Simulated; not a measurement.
Molecular dynamics, step by step

C2H7BS, singlet, PBE0-D4/def2-SVP. Settings (timestep in fs, temperature in K; T counts 27 degrees of freedom):

```yaml
hamiltonian: {xc: pbe0, dispersion: d4}
md: {n_steps: 40, timestep: 0.5, temperature: 700, ensemble: nve, seed: 850, initial_velocities: maxwell_boltzmann}
```

Start, the saddle point found with PBE0-D4 in triple zeta (not stationary at another level):

```tsv
atom	x (Å)	y (Å)	z (Å)
B1	-0.4176	0.1708	1.3680
C2	0.6389	-0.0211	-0.0386
C3	-0.2625	-0.4101	-1.1972
S4	-0.5241	1.7264	2.0847
H5	0.3509	1.0521	0.7197
H6	-0.9171	-0.8959	1.5570
H7	1.2448	-0.8385	0.3592
H8	1.3683	0.7381	-0.3675
H9	-0.9467	-1.2109	-0.9128
H10	-0.8628	0.4421	-1.5230
H11	0.3279	-0.7527	-2.0495
```

| step | time (fs) | potential energy less the start (meV) | kinetic energy (meV) | T (K) |
| --- | --- | --- | --- | --- |
| 0 | 0.00 | 0.0 | 814.3 | 700 |
| 2 | 1.00 | 63.5 | 752.6 | 647 |
| 4 | 2.00 | 240.4 | 578.2 | 497 |
| 6 | 3.00 | 384.3 | 435.6 | 374 |
| 8 | 4.00 | 413.9 | 405.7 | 349 |
| 10 | 5.00 | 342.8 | 475.4 | 409 |
| 12 | 6.00 | 258.4 | 558.0 | 480 |
| 14 | 7.00 | 251.2 | 565.7 | 486 |
| 16 | 8.00 | 269.2 | 551.6 | 474 |
| 18 | 9.00 | 95.9 | 725.7 | 624 |
| 20 | 10.00 | -307.1 | 1123.0 | 965 |
| 22 | 11.00 | -643.3 | 1453.9 | 1250 |
| 24 | 12.00 | -661.1 | 1474.9 | 1268 |
| 26 | 13.00 | -593.8 | 1417.5 | 1218 |
| 28 | 14.00 | -932.1 | 1750.4 | 1505 |
| 30 | 15.00 | -1433.6 | 2243.5 | 1929 |
| 32 | 16.00 | -1633.1 | 2443.6 | 2101 |
| 34 | 17.00 | -1488.6 | 2300.8 | 1978 |
| 36 | 18.00 | -1090.3 | 1905.1 | 1638 |
| 38 | 19.00 | -606.4 | 1426.0 | 1226 |
| 40 | 20.00 | -308.0 | 1128.9 | 970 |

Step 6, positions (Å) and forces (eV/Å):

| atom | x | y | z | Fx | Fy | Fz |
| --- | --- | --- | --- | --- | --- | --- |
| B1 | -0.421 | 0.155 | 1.370 | 0.784 | 1.082 | -0.802 |
| C2 | 0.638 | -0.008 | -0.033 | 1.046 | -1.934 | 1.267 |
| C3 | -0.258 | -0.416 | -1.199 | -1.726 | -1.320 | -0.329 |
| S4 | -0.524 | 1.724 | 2.082 | 0.520 | 0.117 | -0.338 |
| H5 | 0.492 | 1.125 | 0.741 | -0.991 | -0.084 | 0.698 |
| H6 | -1.020 | -0.828 | 1.608 | -0.199 | -0.869 | 0.010 |
| H7 | 1.392 | -0.817 | 0.409 | -1.494 | 1.358 | -1.042 |
| H8 | 1.328 | 0.793 | -0.384 | 0.051 | 0.014 | -0.002 |
| H9 | -1.087 | -1.243 | -0.959 | 1.879 | 1.640 | -0.129 |
| H10 | -0.849 | 0.473 | -1.520 | 0.264 | -0.328 | 0.031 |
| H11 | 0.292 | -0.801 | -2.098 | -0.134 | 0.323 | 0.633 |

Step 14, positions (Å) and forces (eV/Å):

```
atom       x       y       z      Fx      Fy      Fz
  B1  -0.418   0.144   1.363  -0.096  -0.647  -1.012
  C2   0.644  -0.009  -0.014  -1.324   0.190  -0.066
  C3  -0.268  -0.435  -1.205   0.829   1.400  -0.065
  S4  -0.521   1.721   2.078   1.173   0.221  -0.714
  H5   0.549   1.226   0.864  -1.316   0.775   1.158
  H6  -1.160  -0.820   1.668   0.878   0.413  -0.430
  H7   1.423  -0.653   0.357   0.489  -1.179  -0.055
  H8   1.269   0.863  -0.399  -0.547  -0.268   0.446
  H9  -1.067  -1.115  -1.020  -0.667  -1.028   0.910
 H10  -0.799   0.480  -1.515   0.097   0.036  -0.178
 H11   0.238  -0.828  -2.094   0.483   0.088   0.007
```

Step 36, positions (Å) and forces (eV/Å):

```tsv
atom	x	y	z	Fx	Fy	Fz
B1	-0.394	0.071	1.257	0.260	1.194	0.686
C2	0.585	-0.039	0.045	-1.120	1.368	-1.222
C3	-0.267	-0.437	-1.201	1.320	1.418	0.053
S4	-0.510	1.716	2.070	2.707	0.477	-1.564
H5	0.803	2.403	1.365	-3.057	-1.546	1.532
H6	-1.167	-0.779	1.653	0.093	0.142	-0.042
H7	1.428	-0.700	0.099	0.813	-0.551	0.483
H8	0.905	1.029	-0.119	0.493	-1.003	-0.002
H9	-1.036	-1.085	-0.876	-1.307	-1.104	0.024
H10	-0.695	0.484	-1.630	-0.268	-0.252	0.010
H11	0.325	-0.904	-1.998	0.066	-0.144	0.042
```

Last step (40):

```
11
angstrom
B -0.3823 0.0640 1.2313
C 0.5681 -0.0466 0.0523
C -0.2650 -0.4328 -1.1952
S -0.5076 1.7155 2.0690
H 0.8435 2.6525 1.4525
H -1.1801 -0.8128 1.6569
H 1.3624 -0.6994 0.0594
H 0.8718 1.0165 -0.0401
H -0.9995 -1.0794 -0.8877
H -0.7001 0.4465 -1.6543
H 0.3373 -0.9239 -1.9430
```

Hardware: 4 CPU threads of an Arm Neoverse V1, shared host. Wall time about 52 s.
